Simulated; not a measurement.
Isolated molecules relaxed with PBE0-D4/def2-TZVP; ΔE leaves out vibrations. CBS: MP2 limit from def2 TZ/QZ plus the TZ coupled-cluster correction, frozen cores. This one scheme is used for every species. DFT in def2-TZVPP. B3LYP here is the variant with VWN-RPA as its local correlation; programs differ in this. Scalar relativity is left out up to krypton. Each species was taken in one conformer, which may not be the lowest.

Consider the substitution at a C–Zn bond: `C#[C][ZnH]` + H₂S → `C#CS` + `[ZnH2]`.

(1) Is it downhill or uphill in electronic energy at CCSD(T)/CBS, and by how much? (Best estimate.)

(2) What do these levels give: B97M-V, BHLYP-D4, CAM-B3LYP-D4, revPBE, BLYP, B3LYP, r2SCAN0, LC-ωPBE, HF/def2-SVP, CCSD/def2-SVP, CCSD(T)/def2-SVP, HF/CBS(def2)? (Best estimate.)

Largest T1 diagnostic among the species: 0.016.

Results:

(1) Computed: Uphill: ΔE = +23.6 kcal/mol.

(2) The calculation gave: B97M-V 19.0, BHLYP-D4 22.0, CAM-B3LYP-D4 21.4, revPBE 19.3, BLYP 20.0, B3LYP 20.9, r2SCAN0 21.6, LC-ωPBE 21.7, HF/def2-SVP 25.6, CCSD/def2-SVP 24.8, CCSD(T)/def2-SVP 24.4, HF/CBS(def2) 24.6 kcal/mol.

At CCSD(T), def2-SVP lies +0.9 kcal/mol from the extrapolated value and def2-TZVPP +0.9 kcal/mol. From PBE to PBE0 (25 % exact exchange), in def2-TZVPP and without D4, ΔE moves by +1.3 kcal/mol.

Wall-clock times of runs on species here (3 to 5 atoms): CCSD(T)/def2-SVP single point (2 runs), 0.15 to 0.8 s each; B3LYP-D4/def2-TZVPP single point (4 runs), 0.25 to 2.5 s each; B97M-V/def2-TZVPP single point (4 runs), 0.55 to 6 s each; PBE0-D4/def2-TZVP vibrational analysis (3 runs), 2.9 to 43 s each. They ran on 2 threads of Intel Xeon Platinum 8488C (where recorded). Some hosts were shared, and the program was a development build.
